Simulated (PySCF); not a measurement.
Open-shell species derived from `C#Cc1cccs1`. All by UKS B3LYP (pcH-1 on C H S) in PySCF, non-relativistic with spin–orbit coupling as a perturbation, on GFN2-xTB geometries; isolated species, one conformer each; SCF stability not tested; anions may not bind their extra electron in the gas phase. Couplings are magnitudes for isotopes of over 50 % abundance, averaged over nuclei equivalent by connectivity (but not across a short bond from an atom whose three angles sum to over 350°); populations are Mulliken's. A GFN2-xTB geometry isn't a minimum of the functional, and hyperfine couplings can be far from their values at a DFT geometry, by a factor of two or more for some ions and for spin on atoms past the first row.

```json
{"species": "C#C[C]1CC=CS1", "change": "H added to aryl C", "⟨S²⟩": "0.764", "g1": "2.0020", "g2": "2.0026", "g3": "2.0087", "largest spin population on": "carbon bonded to 2 C and S (0.60)", "largest couplings": "2 × 1H 111 MHz, 1 × 1H 32 MHz, 1 × 1H 6 MHz"}
{"species": "[H]/[C-]=[C]/c1cccs1 (charge -1 and doublet state)", "change": "electron added", "⟨S²⟩": "0.763", "g1": "2.0021", "g2": "2.0039", "g3": "2.0075", "largest spin population on": "carbon bonded to C, S and H (0.34)", "largest couplings": "1 × 1H 26 MHz, 1 × 1H 25 MHz, 1 × 1H 14 MHz, 1 × 1H 3 MHz"}
{"species": "C#C[C@@H]1[CH]C=CS1", "change": "H added to aryl C", "⟨S²⟩": "0.770", "g1": "2.0020", "g2": "2.0041", "g3": "2.0070", "largest spin population on": "carbon bonded to C, S and H (0.55)", "largest couplings": "1 × 1H 94 MHz, 1 × 1H 39 MHz, 1 × 1H 36 MHz, 1 × 1H 9 MHz"}
```

(1) Predict the same entries for `[CH+]=[C]c1cccs1` [radical] (charge +1) (electron removed).

(2) How many first-order lines does each doublet give under fast tumbling, over what width, and where is its centre at 9.5 GHz?

Results:

(1) ⟨S²⟩: 0.767; g1: 2.0008; g2: 2.0020; g3: 2.0038; largest spin population on: carbon bonded to C and H (0.42); largest couplings: 1 × 1H 35 MHz, 1 × 1H 24 MHz, 1 × 1H 8 MHz, 1 × 1H 3 MHz. The Mulliken spin populations are largest on C1 (+0.42), C3 (+0.33), C6 (+0.33) and C2 (-0.10). Three atoms exceed +0.15. (Numbering: [CH+:1]=[C:2][c:3]1[cH:4][cH:5][cH:6][s:7]1 (hydrogens: H8 on C1; H9 on C4; H10 on C5; H11 on C6).)

(2) 
```json
{"species": "[CH+]=[C]c1cccs1 (charge +1 and doublet state)", "lines": "16", "width (mT)": "2.5", "centre (mT)": "339.00"}
{"species": "C#C[C]1CC=CS1", "lines": "12", "width (mT)": "9.3", "centre (mT)": "338.62"}
{"species": "[H]/[C-]=[C]/c1cccs1 (charge -1 and doublet state)", "lines": "16", "width (mT)": "2.4", "centre (mT)": "338.62"}
{"species": "C#C[C@@H]1[CH]C=CS1", "lines": "16", "width (mT)": "6.4", "centre (mT)": "338.63"}
```

Splittings under 0.05 mT aren't counted.

The drawing needn't show where the spin sits: the atom drawn as the radical centre holds a spin population of -0.10 in [CH+]=[C]c1cccs1 (charge +1 and doublet state), 0.01 in [H]/[C-]=[C]/c1cccs1 (charge -1 and doublet state) and 0.55 in C#C[C@@H]1[CH]C=CS1.

Cost: 4 timed runs behind this (inputs of 11 to 12 atoms) needed 48 to 57 s of wall time each, on one thread of Arm Neoverse V1. The hosts were shared, so the times are rough.
